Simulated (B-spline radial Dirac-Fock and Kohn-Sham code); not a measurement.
## Dipole and non-dipole photoemission parameters of Es 6p1/2

System: the free einsteinium atom in the configuration [Rn] 5f11 7s2; threshold 39.46 eV (orbital energy of the model). These are calculated numbers from a radial B-spline solver; the model is Dirac-Hartree-Slater photoionisation with a Latter tail; cross sections with all multipoles, angular parameters from the dipole term and its interference with E2.

The run's input, task.json:

```json
{"items": [{
  "Z": 99,
  "q": 0,
  "cfg": [[1, 0, 2], [2, 0, 2], [2, 1, 6], [3, 0, 2], [3, 1, 6], [3, 2, 10], [4, 0, 2], [4, 1, 6], [4, 2, 10], [4, 3, 14], [5, 0, 2], [5, 1, 6], [5, 2, 10], [5, 3, 11], [6, 0, 2], [6, 1, 6], [7, 0, 2]],
  "A": 252,
  "rrms": 5.8505,
  "do": "xps",
  "hv": [55.9, 80, 145.0, 150, 298.0, 312.0, 400, 444.0, 796.0, 811.0, 910.0, 942.0, 1130.0, 1200.0, 1253.6, 1410.0, 1486.9, 1550.0, 2000, 2630.0, 2840.0, 4640.0, 5410.0, 6000, 7700.0, 8480.0, 9251.7, 9680.0, 11500.0]
}]}
```

Run with: `python xray2_run.py task.json out`

```
hν (eV)  σ (kb)      β      γ       δ
   55.9    3100  1.845  0.015  -0.002
     80    1020  1.844  0.158  -0.004
    145     174  1.416  0.337  -0.003
    150     157  1.377  0.340  -0.002
    298    22.7  0.381  0.126   0.034
    312    20.2  0.315  0.103   0.038
    400    11.2  0.048  0.018   0.051
    444    9.00  0.003  0.017   0.053
    796    3.60  0.469  0.412   0.026
    811    3.52  0.495  0.429   0.024
    910       ?      ?      ?       ?
    942    2.95  0.704  0.553   0.013
   1130    2.40  0.940  0.661   0.000
   1200    2.25  1.011  0.685  -0.003
 1253.6    2.14  1.060  0.698  -0.006
   1410    1.88  1.181  0.716  -0.011
 1486.9    1.77  1.231  0.717  -0.013
   1550    1.69  1.268  0.714  -0.014
   2000    1.26  1.452  0.642  -0.019
   2630   0.889  1.585  0.487  -0.020
   2840   0.803  1.613  0.435  -0.020
   4640   0.401  1.713  0.122  -0.017
   5410   0.317  1.724  0.056  -0.017
   6000   0.269  1.727  0.027  -0.016
   7700   0.178  1.723  0.016  -0.015
   8480   0.150  1.717  0.037  -0.015
 9251.7   0.129  1.711  0.068  -0.014
   9680   0.119  1.707  0.089  -0.014
  11500  0.0864  1.689  0.199  -0.013
```

Q: Give the values at 910 eV.

A: σ = 3.07 kb, β = 0.656, γ = 0.526, δ = 0.015.
